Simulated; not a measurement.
Computed with an electronic-structure code on PBE0-D4/def2-TZVP structures; ΔE is electronic, products minus reactants. CCSD(T)/CBS adds triple-zeta CCSD(T) − MP2 to the extrapolated MP2 energy (def2 sets, frozen cores). Functionals use def2-TZVPP. B3LYP here is the variant with VWN-RPA as its local correlation; programs differ in this. Elements past krypton have def2 core potentials. For In outer-core shells are correlated without core-valence functions, which leaves a few kJ/mol of doubt a bond. One conformer a species, not always the lowest.

Consider the substitution at a C–Si bond: `C[Si](Cl)(Cl)C#N` + `[OH][InH][F]` → `N#C[O][InH][F]` + `C[SiH](Cl)Cl`.

| level | ΔE (eV) |
| --- | --- |
| r2SCAN | 0.70 |
| B3LYP | 0.69 |
| CCSD(T)/def2-TZVPP | 0.88 |
| CCSD/CBS(def2) | 0.91 |

Question: What does CCSD(T)/CBS give? (Best estimate.)

Answer: The calculation gave: +0.93 eV. The listed levels differ from it by -0.23, -0.24, -0.05, -0.02 eV.

Largest T1 diagnostic among the species: 0.017.

The D4 term adds +0.05 eV with B3LYP and +0.03 eV with PBE0; it sums over pairs of atoms, weighted by their polarisabilities, and B3LYP, whose exchange is more repulsive, gets the larger term. In def2-TZVPP, CCSD(T) changes the Hartree–Fock value by +0.27 eV (the triples alone add +0.02 eV) and MP2 changes it by +0.36 eV.

CCSD(T)/CBS has its own doubt, a few kJ/mol and more with outer-core shells, so smaller differences from it don't rank the levels.

Wall-clock times of runs on species here (5 to 9 atoms): PBE0-D4/def2-TZVPP single point (4 runs), 1.5 to 5.5 s each on 2 threads; PBE0-D4/def2-TZVP vibrational analysis (3 runs), 79 s to 2.2 min each on 2 threads, plus one NVIDIA H100 GPU for one of the runs. They ran on AMD EPYC 7R13 or Arm Neoverse V1 (where recorded). Some hosts and some GPUs were shared, so the times are rough. The program was a development build.
